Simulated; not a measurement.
C₁₂H₂₄O₁₈Sn₆ (started as a model of: [RSn(O)(O2CR')]6, R = H, R' = Me). The state is a triplet with charge 0. Geometry PBE-D4/def2-SVP, that of the neutral singlet; atoms count from 1.

```xyz
60

Sn   -1.412   -1.391   -1.586
O    -0.102    0.189   -2.146
Sn    1.884    0.683   -1.566
O     2.114   -0.210    0.350
Sn    1.154   -1.851    1.303
O    -0.735   -2.006    0.335
O    -2.113    0.209   -0.351
Sn   -1.153    1.851   -1.303
O     0.735    2.005   -0.336
Sn    1.412    1.390    1.586
O     0.103   -0.190    2.146
Sn   -1.883   -0.684    1.566
O    -2.740   -0.646   -3.175
O    -2.661    1.610   -2.889
C    -3.074    0.549   -3.458
C    -4.038    0.729   -4.611
O    -3.269   -2.472   -1.109
O    -3.660   -1.878    1.053
C    -3.947   -2.481   -0.031
C    -5.207   -3.319   -0.027
O     1.802    2.213   -3.147
O    -0.276    3.103   -2.887
C     0.871    3.032   -3.435
C     1.170    4.046   -4.518
O     3.661    1.878   -1.053
O     3.269    2.472    1.108
C     3.946    2.482    0.031
C     5.205    3.322    0.026
O     2.661   -1.611    2.889
O     2.741    0.646    3.175
C     3.074   -0.550    3.459
C     4.036   -0.730    4.613
O     0.277   -3.104    2.886
O    -1.802   -2.214    3.147
C    -0.870   -3.033    3.434
C    -1.169   -4.047    4.517
H    -0.814   -2.672   -2.565
H    -4.700   -0.151   -4.704
H    -4.622    1.659   -4.486
H    -3.448    0.817   -5.547
H    -4.958   -4.323    0.373
H    -5.966   -2.869    0.639
H    -5.597   -3.441   -1.054
H     2.790   -0.402   -2.544
H     0.239    4.369   -5.016
H     1.635    4.935   -4.043
H     1.893    3.632   -5.245
H     4.951    4.328   -0.367
H     5.598    3.440    1.052
H     5.962    2.878   -0.645
H     1.988   -3.177    0.594
H     4.698    0.149    4.706
H     3.445   -0.817    5.548
H     4.619   -1.660    4.489
H    -0.238   -4.360    5.024
H    -1.900   -3.638    5.238
H    -1.621   -4.942    4.042
H    -1.987    3.177   -0.594
H     0.814    2.671    2.565
H    -2.789    0.401    2.544
```

In the def2 sets Sn takes a core potential; there is no spin–orbit coupling. Single mean-field runs in def2-SVP are fitted with def2-universal-jkfit. At PBE0-D4/def2-SVP a singlet of charge 0 lies 5.25 eV below the triplet at the same geometry.

(1) Estimate the Mulliken populations of the heavy atoms from the PBE0/def2-SVP orbitals of the program.

(2) Where does the spin sit?

(3) And the Mayer bond orders between heavy atoms (over 0.3, the first 40 of 48)?

## Answers

(1) 
| atom | charge (e) | spin (α − β) |
| --- | --- | --- |
| Sn1 | 1.09 | 0.13 |
| O2 | -0.67 | 0.25 |
| Sn3 | 1.17 | 0.03 |
| O4 | -0.75 | 0.02 |
| Sn5 | 1.17 | 0.03 |
| O6 | -0.67 | 0.24 |
| O7 | -0.54 | 0.58 |
| Sn8 | 1.13 | 0.08 |
| O9 | -0.74 | 0.02 |
| Sn10 | 1.19 | 0.02 |
| O11 | -0.74 | 0.02 |
| Sn12 | 1.13 | 0.08 |
| O13 | -0.39 | 0.02 |
| O14 | -0.40 | 0.01 |
| C15 | 0.27 | 0.00 |
| C16 | -0.08 | 0.00 |
| O17 | -0.39 | 0.02 |
| O18 | -0.40 | 0.01 |
| C19 | 0.27 | 0.00 |
| C20 | -0.08 | 0.00 |
| O21 | -0.40 | 0.01 |
| O22 | -0.40 | 0.01 |
| C23 | 0.28 | 0.00 |
| C24 | -0.08 | 0.00 |
| O25 | -0.40 | 0.00 |
| O26 | -0.40 | 0.00 |
| C27 | 0.28 | 0.00 |
| C28 | -0.08 | 0.00 |
| O29 | -0.40 | 0.00 |
| O30 | -0.40 | 0.00 |
| C31 | 0.28 | 0.00 |
| C32 | -0.08 | 0.00 |
| O33 | -0.40 | 0.01 |
| O34 | -0.40 | 0.01 |
| C35 | 0.28 | 0.00 |
| C36 | -0.08 | 0.00 |
Mulliken values depend strongly on the basis.

(2) Summed by element: Sn 0.37, O 1.24, C 0.00, H 0.39, of 2 unpaired in all. Largest on single atoms: O7 0.58, O2 0.25, O6 0.24.

(3) Sn1–O2 0.50 (2.13 Å); Sn1–O6 0.51 (2.13 Å); Sn1–O7 0.41 (2.14 Å); Sn1–O13 0.46 (2.20 Å); Sn1–O17 0.46 (2.20 Å); O2–Sn3 0.51 (2.13 Å); O2–Sn8 0.50 (2.14 Å); Sn3–O4 0.58 (2.13 Å); Sn3–O9 0.54 (2.14 Å); Sn3–O21 0.46 (2.20 Å); Sn3–O25 0.47 (2.20 Å); O4–Sn5 0.58 (2.13 Å); O4–Sn10 0.53 (2.14 Å); Sn5–O6 0.52 (2.13 Å); Sn5–O11 0.54 (2.14 Å); Sn5–O29 0.47 (2.20 Å); Sn5–O33 0.46 (2.20 Å); O6–Sn12 0.50 (2.14 Å); O7–Sn8 0.43 (2.13 Å); O7–Sn12 0.43 (2.13 Å); Sn8–O9 0.58 (2.13 Å); Sn8–O14 0.47 (2.20 Å); Sn8–O22 0.47 (2.20 Å); O9–Sn10 0.57 (2.13 Å); Sn10–O11 0.57 (2.13 Å); Sn10–O26 0.46 (2.20 Å); Sn10–O30 0.46 (2.20 Å); O11–Sn12 0.58 (2.13 Å); Sn12–O18 0.47 (2.20 Å); Sn12–O34 0.47 (2.20 Å); O13–C15 1.53 (1.27 Å); O14–C15 1.52 (1.27 Å); C15–C16 1.03 (1.51 Å); O17–C19 1.53 (1.27 Å); O18–C19 1.51 (1.27 Å); C19–C20 1.03 (1.51 Å); O21–C23 1.52 (1.27 Å); O22–C23 1.52 (1.27 Å); C23–C24 1.03 (1.51 Å); O25–C27 1.52 (1.27 Å).
